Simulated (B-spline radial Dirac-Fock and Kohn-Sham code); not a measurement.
**Conversion-electron coefficients: Fm, 11.1 keV**

Z = 100 (fermium), transition energy 11.1 keV. Calculated with a radial B-spline solver, using a Dirac-Hartree-Slater potential of the neutral atom with a Latter tail (no hole, which puts coefficients of high multipoles low close above an edge), finite nucleus with surface currents. The K shell is not open to conversion at this energy. Subshells that would emit electrons below 1 keV are left out.

Input file task.json (cfg lists n, l and occupation; rrms is the nuclear radius in fm):

```json
{"items": [{
  "Z": 100,
  "q": 0,
  "cfg": [[1, 0, 2], [2, 0, 2], [2, 1, 6], [3, 0, 2], [3, 1, 6], [3, 2, 10], [4, 0, 2], [4, 1, 6], [4, 2, 10], [4, 3, 14], [5, 0, 2], [5, 1, 6], [5, 2, 10], [5, 3, 12], [6, 0, 2], [6, 1, 6], [7, 0, 2]],
  "A": 257,
  "rrms": 5.8852,
  "do": "conversion",
  "gamma": [11.1],
  "edges": {"M1": 7179.71, "M2": 6784.93, "M3": 5392.11, "M4": 4760.33, "M5": 4491.54, "N1": 1925.93, "N2": 1739.42, "N3": 1359.21, "N4": 1061.41, "N5": 993.46, "N6": 599.63, "N7": 580.56, "O1": 445.89, "O2": 367.88, "O3": 268.68, "O4": 153.36, "O5": 138.57, "P1": 64.3}
}]}
```

Run with: `python xray2_run.py task.json out`

| subshell | electron energy (keV) | E4 | M1 | M2 | M3 | M5 |
| --- | --- | --- | --- | --- | --- | --- |
| M1 | 3.92 | 2.33e+06 | 1150 | 576000 | 7.46e+07 | 7.30e+10 |
| M2 | 4.32 | 2.82e+09 | 169 | 20800 | 949000 | 3.51e+08 |
| M3 | 5.71 | 2.37e+09 | 5.81 | 397000 | 9.03e+08 | 3.02e+13 |
| M4 | 6.34 | 2.17e+10 | 1.12 | 8230 | 7.96e+06 | 1.24e+11 |
| M5 | 6.61 | 2.67e+10 | 0.536 | 264 | 2.82e+07 | 9.06e+13 |
| N1 | 9.17 | 5.34e+06 | 325 | 173000 | 2.79e+07 | 1.22e+11 |
| N2 | 9.36 | 1.68e+09 | 47.8 | 7110 | 553000 | 1.49e+09 |
| N3 | 9.74 | 1.11e+09 | 1.62 | 115000 | 2.73e+08 | 1.57e+13 |
| N4 | 10.04 | 7.85e+09 | 0.325 | 2720 | 2.89e+06 | 9.64e+10 |
| N5 | 10.11 | 9.55e+09 | 0.153 | 85.8 | 9.53e+06 | 3.63e+13 |
| N6 | 10.50 | 4.49e+07 | 0.0153 | 3.45 | 36300 | 5.39e+10 |
| N7 | 10.52 | 1.36e+08 | 0.0109 | 1.13 | 923 | 1.31e+12 |
| total |  | 7.91e+10 | 1820 | 1.40e+06 | 1.42e+09 | 1.89e+14 |

Q: For a pure M1 transition, what fraction of decays emits a photon?

A: 1/(1 + α) = 0.000548 with the total α = 1820; the total includes the outer subshells that are not listed.
